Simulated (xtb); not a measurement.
xtb input (GFN1-xTB):

```bash
xtb mol.xyz --gfn 1 --sp --chrg -1 --uhf 0
```
mol.xyz:
```
12

C      1.67626609    -0.63161071    -0.54877668
Si     0.11817538    -0.06198229     0.00495716
C     -1.32441731    -0.61442198    -1.10308429
O     -0.37331837    -0.40012909     1.60227644
O     -0.04041173     1.65143526     0.09207613
H      2.55963731    -0.66228353     0.08399301
H      1.75064255    -1.23495222    -1.44980858
H     -1.57115045    -1.66597477    -0.93501848
H     -1.06698870    -0.49078594    -2.15913538
H     -2.21973676    -0.01761878    -0.90230909
H     -0.64120752     0.42123605     2.02466006
H      0.73309654     1.98387822    -0.37543651
```

Output:

```
           -------------------------------------------------
          |                Calculation Setup                |
           -------------------------------------------------

           -------------------------------------------------
          |                 G F N 1 - x T B                 |
           -------------------------------------------------

        Reference                      10.1021/acs.jctc.7b00118
      * Hamiltonian:
        H0-scaling (s, p, d)           1.850000    2.250000    2.000000
        zeta-weighting                 0.000000
      * Dispersion:
        s8                             2.400000
        a1                             0.630000
        a2                             5.000000
        s9                             0.000000
      * Repulsion:
        kExp                           1.500000
        rExp                           1.000000
      * Coulomb:
        alpha                          2.000000
        third order                    atomic
        anisotropic                    false
      * Halogen bond correction:
        rad-scale                      1.300000
        damping                        0.440000

          ...................................................
          :                      SETUP                      :
          :.................................................:
          :  # basis functions                  40          :
          :  # atomic orbitals                  39          :
          :  # shells                           25          :
          :  # electrons                        32          :
          :  # halogen bonds                     0          :
          :  max. iterations                   250          :
          :  Hamiltonian                  GFN1-xTB          :
          :  restarted?                      false          :
          :  GBSA solvation                  false          :
          :  PC potential                    false          :
          :  electronic temp.          300.0000000     K    :
          :  accuracy                    1.0000000          :
          :  -> integral cutoff          0.2500000E+02      :
          :  -> integral neglect         0.1000000E-07      :
          :  -> SCF convergence          0.1000000E-05 Eh   :
          :  -> wf. convergence          0.2000000E-04 e    :
          :  Broyden damping             0.4000000          :
          :  net charge                         -1          :
          :  unpaired electrons                  0          :
          ...................................................

 iter      E             dE          RMSdq      gap      omega  full diag
   1    -19.7001765 -0.197002E+02  0.850E+00    5.77       0.0  T
   2    -19.7199361 -0.197596E-01  0.504E+00    4.99       1.0  T
   3    -19.7182334  0.170266E-02  0.510E-01    4.88       1.0  T
   4    -19.7209753 -0.274181E-02  0.158E-01    4.94       1.0  T
   5    -19.7211627 -0.187427E-03  0.458E-02    4.98       1.0  T
   6    -19.7211668 -0.410867E-05  0.110E-02    4.98       2.6  T
   7    -19.7211669 -0.101386E-06  0.188E-03    4.97      15.4  T
   8    -19.7211669 -0.133952E-07  0.267E-04    4.97     108.0  T
   9    -19.7211669 -0.699146E-09  0.817E-05    4.97     353.5  T
  10    -19.7211669 -0.344862E-10  0.171E-05    4.97    1685.8  T

   *** convergence criteria satisfied after 10 iterations ***

         #    Occupation            Energy/Eh            Energy/eV
      -------------------------------------------------------------
         1        2.0000           -0.5426073             -14.7651
       ...           ...                  ...                  ...
        10        2.0000           -0.3093695              -8.4184
        11        2.0000           -0.3009626              -8.1896
        12        2.0000           -0.2897362              -7.8841
        13        2.0000           -0.2680353              -7.2936
        14        2.0000           -0.2534236              -6.8960
        15        2.0000           -0.2109400              -5.7400
        16        2.0000           -0.1239390              -3.3726 (HOMO)
        17                          0.0588543               1.6015 (LUMO)
        18                          0.0736913               2.0052
        19                          0.0862520               2.3470
        20                          0.1074661               2.9243
        21                          0.1142666               3.1094
       ...                                ...                  ...
        39                          1.4384551              39.1424
      -------------------------------------------------------------
                  HL-Gap            0.1827933 Eh            4.9741 eV
             Fermi-level           -0.0325424 Eh           -0.8855 eV

 SCC (total)                   0 d,  0 h,  0 min,  0.014 sec
 SCC setup                      ...        0 min,  0.000 sec (  0.520%)
 Dispersion                     ...        0 min,  0.000 sec (  0.261%)
 classical contributions        ...        0 min,  0.000 sec (  0.109%)
 integral evaluation            ...        0 min,  0.002 sec ( 15.913%)
 iterations                     ...        0 min,  0.006 sec ( 44.727%)
 molecular gradient             ...        0 min,  0.005 sec ( 37.427%)
 printout                       ...        0 min,  0.000 sec (  0.972%)

         :::::::::::::::::::::::::::::::::::::::::::::::::::::
         ::                     SUMMARY                     ::
         :::::::::::::::::::::::::::::::::::::::::::::::::::::
         :: total energy             -19.547401539959 Eh    ::
         :: gradient norm              0.034116206265 Eh/a0 ::
         :: HOMO-LUMO gap              4.974059492954 eV    ::
         ::.................................................::
         :: SCC energy               -19.721166909690 Eh    ::
         :: -> electrostatic           0.219934697928 Eh    ::
         :: repulsion energy           0.177645419235 Eh    ::
         :: dispersion energy         -0.003880049505 Eh    ::
         :: halogen bond corr.         0.000000000000 Eh    ::
         :: add. restraining           0.000000000000 Eh    ::
         :: total charge              -1.000000000000 e     ::
         :::::::::::::::::::::::::::::::::::::::::::::::::::::

           -------------------------------------------------
          |                Property Printout                |
           -------------------------------------------------

    * Orbital Energies and Occupations

         #    Occupation            Energy/Eh            Energy/eV
      -------------------------------------------------------------
         1        2.0000           -0.5426073             -14.7651
       ...           ...                  ...                  ...
         4        2.0000           -0.3928006             -10.6886
         5        2.0000           -0.3913837             -10.6501
         6        2.0000           -0.3573946              -9.7252
         7        2.0000           -0.3330866              -9.0637
         8        2.0000           -0.3232318              -8.7956
         9        2.0000           -0.3180850              -8.6555
        10        2.0000           -0.3093695              -8.4184
        11        2.0000           -0.3009626              -8.1896
        12        2.0000           -0.2897362              -7.8841
        13        2.0000           -0.2680353              -7.2936
        14        2.0000           -0.2534236              -6.8960
        15        2.0000           -0.2109400              -5.7400
        16        2.0000           -0.1239390              -3.3726 (HOMO)
        17                          0.0588543               1.6015 (LUMO)
Note: The following floating-point exceptions are signalling: IEEE_DENORMAL
normal termination of xtb
        18                          0.0736913               2.0052
        19                          0.0862520               2.3470
        20                          0.1074661               2.9243
        21                          0.1142666               3.1094
        22                          0.1308839               3.5615
        23                          0.1506326               4.0989
        24                          0.1764418               4.8012
        25                          0.1986356               5.4051
        26                          0.2582051               7.0261
        27                          0.3573359               9.7236
       ...                                ...                  ...
        39                          1.4384551              39.1424
      -------------------------------------------------------------
                  HL-Gap            0.1827933 Eh            4.9741 eV
             Fermi-level           -0.0325424 Eh           -0.8855 eV

  Mulliken/CM5 charges         n(s)   n(p)   n(d)
     1C    -0.49637 -0.54415   0.975  3.521  0.000
     2Si    0.31748  0.17831   0.998  1.693  0.991
     3C    -0.17068 -0.27862   0.993  3.177  0.000
     4O    -0.58811 -0.75997   1.674  4.914  0.000
     5O    -0.61060 -0.78661   1.686  4.924  0.000
     6H    -0.01222  0.04297   1.012  0.000  0.000
     7H    -0.01341  0.04210   1.013  0.000  0.000
     8H    -0.01074  0.04412   1.011  0.000  0.000
     9H    -0.01311  0.04154   1.013  0.000  0.000
    10H    -0.00904  0.04665   1.009  0.000  0.000
    11H     0.31432  0.49931   0.686  0.000  0.000
    12H     0.29249  0.47436   0.708  0.000  0.000

Wiberg/Mayer (AO) data.
largest (>0.10) Wiberg bond orders for each atom

 ---------------------------------------------------------------------------
     #   Z sym  total        # sym  WBO       # sym  WBO       # sym  WBO
 ---------------------------------------------------------------------------
     1   6 C    3.676 --     2 Si   1.628     6 H    0.951     7 H    0.950
     2  14 Si   5.032 --     1 C    1.628     4 O    1.151     5 O    1.088
                             3 C    0.946
     3   6 C    3.919 --     9 H    0.971     8 H    0.970    10 H    0.968
                             2 Si   0.946
     4   8 O    2.088 --     2 Si   1.151    11 H    0.872
     5   8 O    2.057 --     2 Si   1.088    12 H    0.873
     6   1 H    1.004 --     1 C    0.951
     7   1 H    1.005 --     1 C    0.950
     8   1 H    1.012 --     3 C    0.970
     9   1 H    1.009 --     3 C    0.971
    10   1 H    1.010 --     3 C    0.968
    11   1 H    0.922 --     4 O    0.872
    12   1 H    0.959 --     5 O    0.873
 ---------------------------------------------------------------------------

Topologies differ in total number of bonds
Writing topology from bond orders to xtbtopo.mol

 dipole moment from electron density (au)
     X       Y       Z
  -0.9934   1.0773   0.0670  total (Debye):    3.729

           -------------------------------------------------
          | TOTAL ENERGY              -19.547401539959 Eh   |
          | GRADIENT NORM               0.034116206265 Eh/α |
          | HOMO-LUMO GAP               4.974059492954 eV   |
           -------------------------------------------------

------------------------------------------------------------------------
------------------------------------------------------------------------
 total:
 SCF:
```
